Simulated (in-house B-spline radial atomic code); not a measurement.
Removing one electron from Og LVII (Og56+)

Closed shell [Kr] 4d10 4f14 5s2. Computed with an all-electron radial atomic-structure program (B-spline basis): Koopmans values of Dirac-Hartree-Fock plus a diagonal self-energy, in second order or with its direct term screened (direct RPA, with the hole-particle interaction, or full time-dependent Hartree-Fock), linearised in energy; no-pair Dirac-Coulomb Hamiltonian, finite nucleus. Shifts add to the Koopmans value (the ΔSCF shift is orbital relaxation alone); the final value takes TDHF screening with Breit and QED.

The configuration is carried over from the isoelectronic series.

Command:
```bash
python run_mb.py task.json out
```
Settings (nuclear radius in fm, box in bohr, cutoff in hartree):
```
basis_form          2
Z                   118
core_configuration  [Kr] 4d10 4f14 5s2
rms_radius          6.13519
mass_number         295
speed_of_light      137.036
box_radius          2.346
lmax                7
intervals           55
virtual_cutoff      55696.0
```

Time taken, with all properties: 120 s on 1 thread of Arm Neoverse N1, with other jobs on the host.

Energies in eV:

| subshell | Koopmans | ΔSCF shift | second order | direct RPA | hole-particle | TDHF | Breit + QED | final |
| --- | --- | --- | --- | --- | --- | --- | --- | --- |
| 5s1/2 | 3113.65 | -0.716 | ? | ? | ? | ? | ? | ? |

What does the self-energy do to 5s1/2?

It shifts the removal energy by 3.374 eV in second order, 2.852 with direct RPA, 3.006 with the hole-particle term and 3.041 with TDHF screening (quasi-particle weight 0.997); Breit and QED add -7.696 eV. The final value is 3109.00 eV.
